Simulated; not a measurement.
Results of a calculation; reference values are marked as such.
The radium ion Ra+, configuration [Rn] 7s1. Level of theory: Dirac Kohn-Sham, PBE, spin-unpolarised, spherical densities, point nucleus; speed of light set to 171.295 atomic units (1.25 times the physical value, a model run) (a radial shooting solver on a logarithmic mesh with Libxc functionals).

Normalised radial functions P(r) = r R(r) (large component), r in bohr:

| r | 6p1/2 |
|---|---|
| 0.003332 | 0.0157 |
| 0.004588 | 0.0238 |
| 0.006319 | 0.0360 |
| 0.008771 | 0.0544 |
| 0.01208 | 0.0790 |
| 0.01663 | 0.1086 |
| 0.02291 | 0.1359 |
| 0.03155 | 0.1443 |
| 0.04379 | 0.1069 |
| 0.06031 | 0.0063 |
| 0.08305 | -0.1311 |
| 0.1144 | -0.2026 |
| 0.1575 | -0.0858 |
| 0.2187 | 0.1814 |
| 0.3011 | 0.2768 |
| 0.4147 | -0.0144 |
| 0.5711 | -0.3927 |
| 0.7864 | -0.3130 |
| 1.083 | 0.2576 |
| 1.503 | 0.7668 |
| 2.07 | 0.7800 |
| 2.851 | 0.4555 |
| 3.926 | 0.1586 |
| 5.407 | 0.0306 |
| 7.506 | 0.0025 |
| 10.34 | 0.0001 |
| 14.24 | 0.0000 |

6p1/2: eigenvalue -24.562 eV, 4 radial nodes at r = 0.0613, 0.176, 0.410, 0.953 bohr, <r> = 2.00 bohr, 90 % of the charge inside 2.89 bohr.

The calculation behind this took 0.16 s of wall time on one thread (processor not recorded).
